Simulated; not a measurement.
Computed with an electronic-structure code on PBE0-D4/def2-TZVP structures; ΔE is electronic, products minus reactants. CBS: MP2 limit from def2 TZ/QZ plus the TZ coupled-cluster correction, frozen cores. This one scheme is used for every species. DFT in def2-TZVPP. def2 core potentials past Kr. For Te outer-core shells are correlated without core-valence functions, which leaves a few kJ/mol of doubt a bond. Each species was taken in one conformer, which may not be the lowest.

Consider the formal exchange of groups at a Te–B bond: `NB(F)[TeH]` + `FC(F)F` → `FC(F)(F)[TeH]` + `NBF`.

```
        species  PBE-QIDH energy (Eh)
   `NB(F)[TeH]`            -449.10284
       `FC(F)F`            -338.02532
`FC(F)(F)[TeH]`            -605.87475
          `NBF`            -181.21188
```

Task: Work out ΔE.

Result: ΔE = (-605.87475) + (-181.21188) − (-449.10284) − (-338.02532) = 0.04153 Eh = +109.0 kJ/mol. CCSD(T)/CBS gives +99.9 kJ/mol.

Task: What do rigid-rotor, harmonic-oscillator terms from PBE0-D4/def2-TZVP frequencies (298.15 K, 1 bar) make of the CCSD(T)/CBS value? (Best estimate.)

Result: the program gave: ΔZPE = -8.7 kJ/mol, ΔH = +92.0 kJ/mol, ΔS = 8 J/(mol·K), ΔG = +89.7 kJ/mol.

Largest T1 diagnostic among the species: 0.012.

From BLYP to BHLYP (50 % exact exchange), in def2-TZVPP and without D4, ΔE moves by +17.8 kJ/mol. Leaving LDA and LC-ωPBE aside and taking each functional with its dispersion term where it has one, the values, not all of them listed here, spread over 25.9 kJ/mol, from BLYP-D4 to PBE-QIDH. At CCSD(T), def2-SVP lies +10.5 kJ/mol from the extrapolated value and def2-TZVPP +3.5 kJ/mol.

Wall-clock times of runs on species here (5 to 7 atoms): PBE0-D4/def2-TZVPP single point (4 runs), 0.45 to 2.7 s each; CCSD(T)/def2-SVP single point (4 runs), 0.3 to 4.5 s each; PBE0-D4/def2-TZVP relaxation (4 runs), 3 to 29 s each; PBE0-D4/def2-TZVP vibrational analysis (4 runs), 11 to 91 s each. They ran on 2 to 4 threads of Arm Neoverse V2 (where recorded). Some hosts were shared, and the program was a development build.
